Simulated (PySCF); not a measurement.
# Removing the step error of a finite difference

System: CH4Cl2GeO (SMILES [CH3][Ge]([OH])([Cl])[Cl]), singlet, at a GFN2-xTB geometry. Level: PBE0/6-31G, polarisability run with PySCF. Sums are taken with unrounded values, so a last digit can differ.

Second differences of the energy in a field along z gave a polarisability along z of 56.704 bohr³ at step 0.02 and 57.101 bohr³ at step 0.05 (atomic units).

### Question
Extrapolate to zero step.

### Answer
The leading error of a symmetric difference goes as h², so A(h) = A0 + c h². Then c = (57.101 - (56.704))/(0.05² - 0.02²) = 189 (atomic units) and A0 = 56.704 - c × 0.02² = 56.629 bohr³. The analytic value from the same program and level is 56.636 bohr³: the smaller step missed it by 0.069, the extrapolation by -0.007.
